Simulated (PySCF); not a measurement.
C$_{3}$H$_{12}$AlN, triplet, at a GFN2-xTB geometry (such geometries of metal compounds can be far from the true shape) (a higher spin typed on purpose: for a closed-shell molecule this is an excited state); SA2-CASSCF(6,5)/STO-3G (PySCF).

Here is a job for PySCF.
```python
from pyscf import gto, scf, mcscf
import numpy

mol = gto.M(
    atom='''
Al    0.81873768    1.36441935    0.77587352
H     2.22034641    0.68799435    0.33704137
H    -0.48797782    1.21833134    2.01168345
H     0.94022696    0.52069399    2.25709670
C     0.28065778   -0.28600427   -1.58918674
N    -0.22449016   -0.29329622   -0.22703510
C    -1.66435818   -0.10464140   -0.23485039
C     0.12331720   -1.54283183    0.42380000
H    -0.14704040   -1.09773556   -2.18825285
H     1.36444976   -0.38567613   -1.56444240
H     0.03908506    0.66997180   -2.05517478
H    -2.03424101   -0.11254544    0.78911443
H    -2.17530779   -0.88635693   -0.80896968
H    -1.89375172    0.86749376   -0.67281540
H    -0.26221491   -2.41064174   -0.12387365
H     1.20823544   -1.60885511    0.48917931
H    -0.28166966   -1.54618728    1.43372622
''',
    basis='sto-3g',
    spin=2,
    verbose=4,
)

mf = scf.ROHF(mol)
mf.kernel()
mc = mcscf.CASSCF(mf, 5, 6)
mc.fix_spin_(ss=2.0)
mc = mc.state_average_([0.5, 0.5])
mc.kernel()
```

Output, abridged:

```
PySCF version 2.14.0

[INPUT] verbose = 4
[INPUT] num. atoms = 17
[INPUT] num. electrons = 50
[INPUT] charge = 0
[INPUT] spin (= nelec alpha-beta = 2S) = 2
[INPUT] symmetry False subgroup None
[INPUT] Mole.unit = angstrom
[INPUT] Symbol           X                Y                Z      unit          X                Y                Z       unit  Magmom
[...]
nuclear repulsion = 250.491549011581
number of shells = 29
number of NR pGTOs = 123
number of NR cGTOs = 41
basis = sto-3g
ecp = {}

******** <class 'pyscf.scf.rohf.ROHF'> ********
method = ROHF
initial guess = minao
damping factor = 0
level_shift factor = 0
DIIS = <class 'pyscf.scf.diis.CDIIS'>
diis_start_cycle = 1
diis_space = 8
diis_damp = 0
SCF conv_tol = 1e-09
SCF conv_tol_grad = None
SCF max_cycles = 50
direct_scf = True
direct_scf_tol = 1e-13
num. doubly occ = 24  num. singly occ = 2
Set gradient conv threshold to 3.16228e-05
init E= -412.174130891229
[...]
cycle= 1 E= -411.653243795184  delta_E= 0.521  |g|= 0.264  |ddm|= 3.34
[...]
cycle= 2 E= -411.701733834318  delta_E= -0.0485  |g|= 0.0737  |ddm|= 0.497
[...]
cycle= 3 E= -411.705570678916  delta_E= -0.00384  |g|= 0.0188  |ddm|= 0.148
[...]
cycle= 4 E= -411.706005360258  delta_E= -0.000435  |g|= 0.00538  |ddm|= 0.0522
[...]
cycle= 5 E= -411.706095945672  delta_E= -9.06e-05  |g|= 0.00321  |ddm|= 0.0216
[...]
cycle= 6 E= -411.706145402144  delta_E= -4.95e-05  |g|= 0.00181  |ddm|= 0.0192
[...]
cycle= 7 E= -411.706167152571  delta_E= -2.18e-05  |g|= 0.000479  |ddm|= 0.0196
[...]
cycle= 8 E= -411.706167929555  delta_E= -7.77e-07  |g|= 6.01e-05  |ddm|= 0.00398
[...]
cycle= 9 E= -411.706167937058  delta_E= -7.5e-09  |g|= 1.27e-05  |ddm|= 0.000331
[...]
cycle= 10 E= -411.706167937291  delta_E= -2.33e-10  |g|= 3.03e-06  |ddm|= 5.25e-05
[...]
Extra cycle  E= -411.706167937303  delta_E= -1.21e-11  |g|= 1.23e-06  |ddm|= 8.08e-06
converged SCF energy = -411.706167937303

******** <class 'pyscf.mcscf.addons.StateAverageCASSCF'> ********
CAS (4e+2e, 5o), ncore = 22, nvir = 14
max_cycle_macro = 50
max_cycle_micro = 4
conv_tol = 1e-07
conv_tol_grad = None
orbital rotation max_stepsize = 0.02
orbital rotation threshold for CI restart = 0.01
augmented hessian ah_max_cycle = 30
augmented hessian ah_conv_tol = 1e-12
augmented hessian ah_linear dependence = 1e-14
augmented hessian ah_level shift = 1e-08
augmented hessian ah_start_tol = 2.5
augmented hessian ah_start_cycle = 3
augmented hessian ah_grad_trust_region = 3
kf_trust_region = 3
kf_interval = 4
ci_response_space = 4
ci_grad_trust_region = 3
with_dep4 0
natorb = False
canonicalization = True
sorting_mo_energy = False
ao2mo_level = 2
internal_rotation = False
******** <class 'pyscf.mcscf.addons.StateAverageSpinPenaltyFCISolver'> ********
max. cycles = 50
conv_tol = 1e-08
davidson only = True
linear dependence = 1e-12
level shift = 0.001
max iter space = 12
nroots = 2
pspace_size = 400
spin = None
State-average over 2 states with weights [0.5, 0.5]
CASCI E = -411.595805939600  S^2 = 2.0000000
Set conv_tol_grad to 0.000316228
macro iter   1 ( 21 JK    4 micro), CASSCF E = -411.608932953333  dE = -1.31270137e-02  S^2 = 2.0000000
               |grad[o]|=0.0793  |ddm|=0.0654  |maxRot[o]|=0.159
macro iter   2 ( 21 JK    4 micro), CASSCF E = -411.614463248858  dE = -5.53029553e-03  S^2 = 2.0000000
               |grad[o]|=0.0305  |ddm|=0.0245  |maxRot[o]|=0.159
macro iter   3 ( 21 JK    4 micro), CASSCF E = -411.620258385890  dE = -5.79513703e-03  S^2 = 2.0000000
               |grad[o]|=0.0176  |ddm|=0.0565  |maxRot[o]|=0.231
macro iter   4 ( 21 JK    4 micro), CASSCF E = -411.625230810995  dE = -4.97242510e-03  S^2 = 2.0000000
               |grad[o]|=0.0153  |ddm|=0.0475  |maxRot[o]|= 0.23
macro iter   5 ( 21 JK    4 micro), CASSCF E = -411.627953112637  dE = -2.72230164e-03  S^2 = 2.0000000
               |grad[o]|=0.0127  |ddm|=0.0288  |maxRot[o]|=0.174
macro iter   6 ( 20 JK    4 micro), CASSCF E = -411.629345077069  dE = -1.39196443e-03  S^2 = 2.0000000
               |grad[o]|=0.00857  |ddm|=0.00942  |maxRot[o]|=0.147
macro iter   7 ( 20 JK    4 micro), CASSCF E = -411.629845017637  dE = -4.99940568e-04  S^2 = 2.0000000
               |grad[o]|=0.00603  |ddm|=0.00477  |maxRot[o]|=0.0352
macro iter   8 ( 20 JK    4 micro), CASSCF E = -411.630077751688  dE = -2.32734051e-04  S^2 = 2.0000000
               |grad[o]|=0.00581  |ddm|=0.0047  |maxRot[o]|=0.0383
macro iter   9 ( 21 JK    4 micro), CASSCF E = -411.629893637855  dE =  1.84113832e-04  S^2 = 2.0000000
               |grad[o]|=0.00573  |ddm|=0.00526  |maxRot[o]|=0.0347
macro iter  10 ( 21 JK    4 micro), CASSCF E = -411.630495028193  dE = -6.01390338e-04  S^2 = 2.0000000
               |grad[o]|=0.00605  |ddm|=0.00507  |maxRot[o]|=0.0479
macro iter  11 ( 21 JK    4 micro), CASSCF E = -411.631349379473  dE = -8.54351280e-04  S^2 = 2.0000000
               |grad[o]|=0.00539  |ddm|=0.00337  |maxRot[o]|=0.0875
macro iter  12 ( 14 JK    4 micro), CASSCF E = -411.631928535160  dE = -5.79155687e-04  S^2 = 2.0000000
               |grad[o]|=0.00416  |ddm|=0.00192  |maxRot[o]|=0.085
macro iter  13 ( 21 JK    4 micro), CASSCF E = -411.631943682292  dE = -1.51471323e-05  S^2 = 2.0000000
               |grad[o]|=0.0028  |ddm|=0.000663  |maxRot[o]|=0.0112
macro iter  14 ( 21 JK    4 micro), CASSCF E = -411.631950035143  dE = -6.35285073e-06  S^2 = 2.0000000
               |grad[o]|=0.00281  |ddm|=0.000836  |maxRot[o]|=0.0103
macro iter  15 ( 21 JK    4 micro), CASSCF E = -411.631948586402  dE =  1.44874082e-06  S^2 = 2.0000000
               |grad[o]|=0.00277  |ddm|=0.000996  |maxRot[o]|=0.00821
macro iter  16 ( 14 JK    3 micro), CASSCF E = -411.632185803677  dE = -2.37217275e-04  S^2 = 2.0000000
               |grad[o]|=0.00277  |ddm|=0.000529  |maxRot[o]|=0.0564
macro iter  17 ( 16 JK    4 micro), CASSCF E = -411.632243462177  dE = -5.76585003e-05  S^2 = 2.0000000
               |grad[o]|=0.0017  |ddm|=0.00133  |maxRot[o]|=0.0205
macro iter  18 (  8 JK    2 micro), CASSCF E = -411.632278213548  dE = -3.47513715e-05  S^2 = 2.0000000
               |grad[o]|=0.00143  |ddm|=0.00048  |maxRot[o]|=0.0158
macro iter  19 ( 10 JK    4 micro), CASSCF E = -411.632310402736  dE = -3.21891880e-05  S^2 = 2.0000000
               |grad[o]|=0.00114  |ddm|=0.000999  |maxRot[o]|=0.0206
macro iter  20 (  4 JK    1 micro), CASSCF E = -411.632328478272  dE = -1.80755358e-05  S^2 = 2.0000000
               |grad[o]|=0.000724  |ddm|=0.00065  |maxRot[o]|=0.0295
macro iter  21 (  3 JK    1 micro), CASSCF E = -411.632328503683  dE = -2.54105998e-08  S^2 = 2.0000000
               |grad[o]|=7.47e-05  |ddm|=5.83e-05  |maxRot[o]|=0.000721
1-step CASSCF converged in  21 macro (360 JK  75 micro) steps
CASSCF canonicalization
Density matrix diagonal elements [1.96449019 1.50874672 1.46869139 1.00618207 0.05188963]
CASSCF energy = -411.632328503683
CASCI E = -411.632328503683  E(CI) = -6.35384950457569  S^2 = 2.0000000
CASCI state-averaged energy = -411.632328503683
CASCI energy for each state
  State 0 weight 0.5  E = -411.723169978243 S^2 = 2.0000000
  State 1 weight 0.5  E = -411.541487029122 S^2 = 2.0000000
```
